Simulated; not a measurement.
Exchange energies: the exact (Fock) value of the Kohn-Sham orbitals and density-functional approximations, as 100 (|E| - |E exact|)/|E exact|, negative where the magnitude is too small. Species: Sr [Kr] 5s2; Fr+ [Rn]; Mg2+ [Ne]. Calculated with a radial shooting solver on a logarithmic mesh with Libxc functionals: non-relativistic Kohn-Sham, PBE, spin-polarised, spherical densities, point nucleus. Every spin shell is full or empty, so the densities are truly spherical. Functionals are evaluated on that one density, not self-consistently.

| functional | Sr | Fr+ | Mg2+ |
|---|---|---|---|
| exact (hartree) | -101.876 | -394.255 | -15.6336 |
| LDA | -5.43 | -3.71 | -8.67 |
| B88 | +0.06 | +0.02 | +0.06 |
| revPBE | -0.24 | -0.30 | 0.00 |
| PW91 | +0.02 | 0.00 | -0.14 |
| PW86 | +0.01 | -0.46 | +0.63 |
| G96 | +0.32 | +0.43 | +0.16 |
| APBE | +0.41 | +0.18 | +0.66 |
| TPSS | -0.14 | -0.49 | +0.38 |
| revTPSS | -0.83 | -0.94 | -0.21 |
| SCAN | +0.23 | +0.01 | +0.38 |
| MVS | +0.03 | +0.03 | -0.05 |

Run times: 3 timed runs behind this took 0.16 to 0.44 s of wall time each, on one thread (processor not recorded).
